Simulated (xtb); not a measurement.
xtb input (GFN1-xTB):

```bash
xtb mol.xyz --gfn 1 --sp --chrg 0 --uhf 4
```
mol.xyz:
```
1

Fe     0.00000000     0.00000000     0.00000000
```

End of the output:

```
         :::::::::::::::::::::::::::::::::::::::::::::::::::::
         ::                     SUMMARY                     ::
         :::::::::::::::::::::::::::::::::::::::::::::::::::::
Note: The following floating-point exceptions are signalling: IEEE_DENORMAL
normal termination of xtb
         :: total energy              -2.740743960606 Eh    ::
         :: gradient norm              0.000000000000 Eh/a0 ::
         :: HOMO-LUMO gap              1.767696351446 eV    ::
         ::.................................................::
         :: SCC energy                -2.740743960606 Eh    ::
         :: -> electrostatic           0.002222605205 Eh    ::
         :: repulsion energy           0.000000000000 Eh    ::
         :: dispersion energy          0.000000000000 Eh    ::
         :: halogen bond corr.         0.000000000000 Eh    ::
         :: add. restraining           0.000000000000 Eh    ::
         :: total charge              -0.000000000001 e     ::
         :::::::::::::::::::::::::::::::::::::::::::::::::::::

           -------------------------------------------------
          |                Property Printout                |
           -------------------------------------------------

    * Orbital Energies and Occupations

         #    Occupation            Energy/Eh            Energy/eV
      -------------------------------------------------------------
         1        1.4000           -0.3085801              -8.3969
         2        1.4000           -0.3085801              -8.3969
         3        1.4000           -0.3085801              -8.3969
         4        1.4000           -0.3085801              -8.3969
         5        1.4000           -0.3085801              -8.3969
         6        1.0000           -0.1995748              -5.4307 (HOMO)
         7                         -0.1346131              -3.6630 (LUMO)
         8                         -0.1346131              -3.6630
         9                         -0.1346131              -3.6630
      -------------------------------------------------------------
                  HL-Gap            0.0649616 Eh            1.7677 eV
             Fermi-level           -0.2383270 Eh           -6.4852 eV

  Mulliken/CM5 charges         n(s)   n(p)   n(d)
     1Fe   -0.00000 -0.00000   1.000  0.000  7.000

Wiberg/Mayer (AO) data.
largest (>0.10) Wiberg bond orders for each atom

 ---------------------------------------------------------------------------
     #   Z sym  total        # sym  WBO       # sym  WBO       # sym  WBO
 ---------------------------------------------------------------------------
     1  26 Fe   0.000
 ---------------------------------------------------------------------------

 dipole moment from electron density (au)
     X       Y       Z
   0.0000   0.0000   0.0000  total (Debye):    0.000

           -------------------------------------------------
          | TOTAL ENERGY               -2.740743960606 Eh   |
          | GRADIENT NORM               0.000000000000 Eh/α |
          | HOMO-LUMO GAP               1.767696351446 eV   |
           -------------------------------------------------

------------------------------------------------------------------------
------------------------------------------------------------------------
 total:
 SCF:
```
